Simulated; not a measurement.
Reaction (ligand exchange at the Si–O bond): `CBO[SiH](N)F` + `N[SiH](F)S` → `N[Si@@H](F)S[Si@@H](N)F` + `CBO`

Isolated molecules relaxed with PBE0-D4/def2-TZVP; ΔE leaves out vibrations. CCSD(T)/CBS is the MP2 limit (def2-TZVPP, def2-QZVPP) plus CCSD(T) − MP2 in def2-TZVPP, frozen cores. Functionals use def2-TZVPP. B3LYP here is the variant with VWN-RPA as its local correlation; programs differ in this. One conformer a species, not always the lowest.

```json
{"level": "PBE-D4", "ΔE (kJ/mol)": "21.9", "difference from CCSD(T)/CBS": "-15.8"}
{"level": "r2SCAN-D4", "ΔE (kJ/mol)": "33.3", "difference from CCSD(T)/CBS": "-4.4"}
{"level": "PBE0-D4", "ΔE (kJ/mol)": "27.0", "difference from CCSD(T)/CBS": "-10.7"}
{"level": "B3LYP-D4", "ΔE (kJ/mol)": "37.7", "difference from CCSD(T)/CBS": "0.0"}
{"level": "ωB97X-V", "ΔE (kJ/mol)": "35.9", "difference from CCSD(T)/CBS": "-1.8"}
{"level": "ωB97M-V", "ΔE (kJ/mol)": "35.6", "difference from CCSD(T)/CBS": "-2.1"}
{"level": "B2PLYP", "ΔE (kJ/mol)": "43.0", "difference from CCSD(T)/CBS": "5.3"}
{"level": "PBE", "ΔE (kJ/mol)": "26.5", "difference from CCSD(T)/CBS": "-11.2"}
{"level": "r2SCAN", "ΔE (kJ/mol)": "34.4", "difference from CCSD(T)/CBS": "-3.3"}
{"level": "PBE0", "ΔE (kJ/mol)": "31.1", "difference from CCSD(T)/CBS": "-6.6"}
{"level": "B3LYP", "ΔE (kJ/mol)": "45.4", "difference from CCSD(T)/CBS": "7.7"}
{"level": "HF/def2-TZVPP", "ΔE (kJ/mol)": "61.5", "difference from CCSD(T)/CBS": "23.8"}
{"level": "MP2/def2-TZVPP", "ΔE (kJ/mol)": "35.9", "difference from CCSD(T)/CBS": "-1.8"}
{"level": "SCS-MP2/def2-TZVPP", "ΔE (kJ/mol)": "42.2", "difference from CCSD(T)/CBS": "4.5"}
{"level": "CCSD/def2-TZVPP", "ΔE (kJ/mol)": "45.1", "difference from CCSD(T)/CBS": "7.4"}
{"level": "CCSD(T)/def2-TZVPP", "ΔE (kJ/mol)": "40.8", "difference from CCSD(T)/CBS": "3.1"}
{"level": "HF/def2-QZVPP", "ΔE (kJ/mol)": "63.6", "difference from CCSD(T)/CBS": "25.9"}
{"level": "MP2/def2-QZVPP", "ΔE (kJ/mol)": "34.8", "difference from CCSD(T)/CBS": "-2.9"}
{"level": "SCS-MP2/def2-QZVPP", "ΔE (kJ/mol)": "41.1", "difference from CCSD(T)/CBS": "3.4"}
{"level": "HF/CBS(def2)", "ΔE (kJ/mol)": "63.8", "difference from CCSD(T)/CBS": "26.1"}
{"level": "MP2/CBS(def2)", "ΔE (kJ/mol)": "32.8", "difference from CCSD(T)/CBS": "-4.9"}
{"level": "CCSD/CBS(def2)", "ΔE (kJ/mol)": "42.0", "difference from CCSD(T)/CBS": "4.3"}
{"level": "CCSD(T)/CBS", "ΔE (kJ/mol)": "37.7", "difference from CCSD(T)/CBS": "0"}
```

Largest T1 diagnostic among the species: 0.012.

The D4 term adds −7.7 kJ/mol with B3LYP and −4.1 kJ/mol with PBE0; it sums over pairs of atoms, weighted by their polarisabilities, and B3LYP, whose exchange is more repulsive, gets the larger term. In def2-TZVPP, CCSD(T) changes the Hartree–Fock value by −20.8 kJ/mol (the triples alone add −4.3 kJ/mol) and MP2 changes it by −25.6 kJ/mol. From PBE to PBE0 (25 % exact exchange), in def2-TZVPP and without D4, ΔE moves by +4.6 kJ/mol.

CCSD(T)/CBS has its own doubt, a few kJ/mol and more with outer-core shells, so smaller differences from it don't rank the levels.

Wall times of runs on species here (8 to 13 atoms): PBE0-D4/def2-TZVPP single point (4 runs), 1.2 to 19 s each on 2 threads, plus one NVIDIA H100 GPU for 2 of the runs; B3LYP-D4/def2-TZVPP single point (4 runs), 1.6 to 18 s each on 2 threads, plus one NVIDIA H100 GPU for 2 of the runs; wB97X-V/def2-TZVPP single point (4 runs), 2.2 to 20 s each on 2 threads, plus one NVIDIA H100 GPU for 2 of the runs; B97M-V/def2-TZVPP single point (3 runs), 3.4 to 18 s each on 2 threads, plus one NVIDIA H100 GPU for one of the runs; CCSD(T)/def2-TZVPP single point (4 runs), 4.2 to 68 s each on 2 threads, plus one NVIDIA H100 GPU for 2 of the runs; PBE0-D4/def2-TZVP vibrational analysis (3 runs), 39 s to 3.3 min each on 2 threads, plus one NVIDIA H100 GPU for one of the runs. They ran on AMD EPYC 7R13 or Arm Neoverse V2 (where recorded). Some hosts and some GPUs were shared, so the times are rough. The program was a development build.
